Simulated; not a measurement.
Problem. The table gives one normalised radial function P(r) = r R(r) of At+ in [Hg] 6p4 (r in bohr). Calculated with a radial shooting solver on a logarithmic mesh with Libxc functionals: scalar-relativistic Kohn-Sham, PBE, spin-unpolarised, spherical densities, finite nucleus; Fermi nuclear charge, rms radius 5.5391 fm; hard spherical wall at 7 bohr.

r              P
0.000921   0.0000
0.001441   0.0000
0.002256   0.0000
0.003503   0.0001
0.005483   0.0003
0.008582   0.0011
0.01343    0.0034
0.02102    0.0101
0.03291    0.0264
0.0515     0.0579
0.07997    0.0924
0.1252     0.0776
0.1959    -0.0402
0.3066    -0.1398
0.4799    -0.0002
0.7512     0.2220
1.176      0.1304
1.826     -0.2427
2.857     -0.5588
4.472     -0.5061
7         0.0000

Which n and l does it have? It may be an empty orbital.

Solution. n = 6, l = 2: the number of nodes gives n - l - 1 = 3, the rise at small r (about r^(l+1), flatter next to the nucleus through relativity) gives l, and the extent must fit the shell. The curve is that of 6d. 6d (empty): eigenvalue -2.778 eV, 3 radial nodes at r = 0.173, 0.480, 1.40 bohr, <r> = 3.65 bohr, 90 % of the charge inside 5.14 bohr.

The calculation behind this needed 0.15 s of wall time on one thread (processor not recorded).
